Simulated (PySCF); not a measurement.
A PySCF script (with the pyscf-properties extension) for the NMR shieldings of `[CH3][Ge@@H]([Cl])/[CH]=C\C=O`, C$_{4}$H$_{7}$ClGeO, on a GFN2-xTB geometry:

```python
import basis_set_exchange as bse
import numpy as np
from pyscf import gto, dft
from pyscf.prop import nmr

atoms = """
C    -2.063957    0.494631   -0.376252
Ge   -0.710034   -0.772926    0.323424
Cl   -1.582758   -2.716657    0.066396
C     0.950004   -0.947492   -0.750869
C     1.908488   -0.018861   -0.745639
C     1.724162    1.168089    0.073570
O     0.716988    1.381967    0.710009
H    -3.021082    0.290667    0.095054
H    -2.172843    0.354384   -1.448565
H    -1.779462    1.519829   -0.175641
H    -0.421923   -0.696541    1.806484
H     1.066766   -1.840525   -1.349397
H     2.823001   -0.101850   -1.317441
H     2.561972    1.884812    0.091653
"""
names = dict.fromkeys(["C", "Ge", "Cl", "O", "H"], "pcSseg-1")
basis = {el: gto.basis.parse(bse.get_basis(n, elements=[el], fmt="nwchem")) for el, n in names.items()}
mol = gto.M(atom=atoms, basis=basis, charge=0, verbose=0)
mf = dft.RKS(mol, xc="PBE0")
mf.grids.level = 2
mf.grids.alignment = dft.numint.BLKSIZE   # the property module wants whole blocks of grid points
mf.conv_tol = 1e-9
mf.kernel()

calc = nmr.RKS(mf)   # GIAO
C = mf.mo_coeff
Co = C[:, mf.mo_occ > 0]
resp = mf.gen_response(singlet=True, hermi=2)
def vind(x):   # induced exchange potential for any number of trial vectors
    d = np.einsum("pi,xij,qj->xpq", C, 2 * x.reshape(-1, C.shape[1], Co.shape[1]), Co, optimize=True)
    return np.einsum("xpq,pi,qj->xij", resp(d - d.transpose(0, 2, 1)), C, Co, optimize=True).ravel()
mo1, _ = nmr.rhf.solve_mo1(calc, with_cphf=vind)
sigma = calc.kernel(mo1)
for i, s in enumerate(sigma):   # ppm
    print("%2d %-2s %9.2f" % (i, mol.atom_pure_symbol(i), np.trace(s) / 3))
```

**Question.** What are the results?

**Answer.** 
```
 0 C     181.93
 1 Ge   1340.88
 2 Cl    956.31
 3 C       6.80
 4 C      44.63
 5 C      -9.23
 6 O    -290.60
 7 H      30.82
 8 H      31.01
 9 H      30.67
10 H      25.73
11 H      23.88
12 H      24.52
13 H      22.06
```

These numbers come from an equivalent density-fitted implementation of the same equations, which agrees with the script to about 0.01 ppm for H and up to a few tenths of a ppm for heavy atoms, so last digits may differ.

Relativistic effects, spin–orbit coupling among them, are left out; they matter for Ge and for the light atoms bonded to it.

Size and cost of the density-fitted run: 185 basis functions, 32 s wall time on 1 thread of an Arm Neoverse V1, shared host; peak memory 0.98 GiB.
